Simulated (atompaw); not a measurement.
# PBEsol PAW (atompaw) dataset for thulium (Tm), scalar-relativistic all-electron reference.

* Element: Tm
* Generator: atompaw 4.2.0.5
* Type: PAW
* Functional: PBEsol
* Relativity: scalar-relativistic
* Frozen core: [Kr] 4d10 4f12
* Valence charge: 11
* Reference configuration: 5s2 5p6 5d1 6s1 6p1
* Partial waves: 5s (bound): rc 1.35 bohr; 6s (bound): rc 2.55 bohr; 5p (bound): rc 1.50 bohr; 6p (bound): rc 2.90 bohr; 5d (bound): rc 3.00 bohr; 5d channel at 0.45 Ry: rc 3.00 bohr
* Local potential: troulliermartins scheme with l = 3 at 0 Ry, radius 2.55 bohr
* Core correction: smooth core density matched at 2.30 bohr
* Augmentation charge: gaussian compensation charge, radius 2.75 bohr; PAW radius 3.00 bohr; waves and projectors: custom rrkj vanderbiltortho

(1) Is a potential produced?

## Answers

(1) No. atompaw 4.2.0.5 stopped with "atompaw: The overlap operator has at least one negative eigenvalue!": the overlap operator built from these waves and projectors is not positive definite.

The atompaw run behind this lasted 7.2 s of wall time on one thread (processor not recorded).
